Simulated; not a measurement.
Species: Br V. Configuration: [Ar] 3d10 4s2 4p1. Calculated with a radial shooting solver on a logarithmic mesh with Libxc functionals: Dirac Kohn-Sham, HCTH/407, spin-unpolarised, spherical densities, point nucleus; open shells fill j = l - 1/2 first.

Normalised radial functions P(r) = r R(r) (large component), r in bohr:

| r | 3p3/2 | 4p3/2 |
|---|---|---|
| 0.001637 | 0.0013 | 0.0005 |
| 0.002422 | 0.0029 | 0.0010 |
| 0.003613 | 0.0062 | 0.0022 |
| 0.005348 | 0.0131 | 0.0046 |
| 0.007914 | 0.0272 | 0.0095 |
| 0.01171 | 0.0554 | 0.0194 |
| 0.01733 | 0.1093 | 0.0382 |
| 0.02565 | 0.2057 | 0.0718 |
| 0.03796 | 0.3604 | 0.1257 |
| 0.05618 | 0.5667 | 0.1970 |
| 0.08315 | 0.7503 | 0.2587 |
| 0.1231 | 0.7260 | 0.2437 |
| 0.1836 | 0.2531 | 0.0669 |
| 0.2717 | -0.6177 | -0.2393 |
| 0.4021 | -1.3468 | -0.4317 |
| 0.595 | -1.3289 | -0.2109 |
| 0.8806 | -0.7239 | 0.3679 |
| 1.303 | -0.2038 | 0.8314 |
| 1.929 | -0.0242 | 0.7506 |
| 2.854 | -0.0008 | 0.3239 |
| 4.224 | 0.0000 | 0.0527 |

3p3/2: eigenvalue -226.97 eV, 1 radial node at r = 0.208 bohr, <r> = 0.565 bohr, 90 % of the charge inside 0.862 bohr. 4p3/2 (empty): eigenvalue -52.197 eV, 2 radial nodes at r = 0.202, 0.697 bohr, <r> = 1.70 bohr, 90 % of the charge inside 2.49 bohr.

Time and hardware: the run behind this took 0.12 s of wall time on one thread (processor not recorded).
